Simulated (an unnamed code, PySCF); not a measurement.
Gas-phase reaction 2 R1 → P1, each structure at its B3LYP-D3(BJ)/def2-TZVP stationary point, reached from a drawn start (curvature not checked).
P1, H6N2 (SMILES N.N) (charge 0, multiplicity 1):
```xyz
8

N     -0.1371     0.0694    -1.4602
H     -0.3856    -0.7227    -2.0416
H     -0.5445     0.8967    -1.8809
H      0.8709     0.1730    -1.4977
H     -0.0394    -0.0566     0.7718
N      0.3230    -0.0492     1.7242
H      0.1168    -0.9519     2.1371
H     -0.2039     0.6413     2.2473
```
R1: NH3 (SMILES N), charge 0, multiplicity 1.

P less R. No zero-point or thermal terms. One arrangement of each flexible species, with no search for the lowest. No counterpoise correction.

Correlated levels freeze the cores. CBS: X⁻³ extrapolation of the correlation energy, Hartree–Fock from the larger set.

The values were computed with the unnamed code with Gaussian orbitals; PySCF for the D3/D4 terms. All values are computed, each at the level named.

Task: What is the computed reaction energy (B3LYP-D3(BJ)/def2-TZVPPD)?

Result: -3.3 kcal/mol

Task: What is the computed reaction energy (BLYP/def2-TZVPPD)?

Result: -2.2 kcal/mol

Task: What reaction energy does CCSD(T)/CBS(aug-cc-pVTZ, aug-cc-pVQZ) give?

Result: -3.1 kcal/mol
